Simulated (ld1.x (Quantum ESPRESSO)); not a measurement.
Building the PAW potential for californium (Cf) (LDA (PZ), scalar-relativistic).

| Quantity | Value |
| --- | --- |
| Element | Cf |
| Generator | ld1.x (Quantum ESPRESSO) 7.5 |
| Type | PAW |
| Functional | LDA (PZ) |
| Relativity | scalar-relativistic |
| Frozen core | [Rn] |
| Valence charge | 12 |
| Reference configuration | 5f9 6d1 7s2 7p0 |
| Partial waves | 7s (bound): rcut 2.75, rcutus 3.60 bohr; 7s channel at 0.7 Ry: rcut 2.75, rcutus 3.60 bohr; 7p (bound, empty): rcut 3.50, rcutus 4.10 bohr; 7p channel at 3.55 Ry: rcut 3.50, rcutus 4.10 bohr; 6d (bound): rcut 2.35, rcutus 2.65 bohr; 6d channel at 0.9 Ry: rcut 2.35, rcutus 2.65 bohr; 5f (bound): rcut 1.10, rcutus 1.50 bohr; 5f channel at -0.25 Ry: rcut 1.10, rcutus 1.50 bohr |
| Local potential | all-electron potential smoothed inside 1.15 bohr (lloc = -1) |
| Core correction | a·sin(br)/r model core, default radius (core density twice the valence density) |
| Augmentation charge | PSQ, inside the norm-conserving radii |

(1) Does the generator finish with these settings?

## Answers

(1) No. ld1.x (Quantum ESPRESSO) 7.5 stopped with "new_paw_hamiltonian: negative rho": the spherical valence density built from the smooth waves and the augmentation charge turned negative at some radius.

Cost: the run behind this lasted 0.18 s of wall time on one thread (processor not recorded).
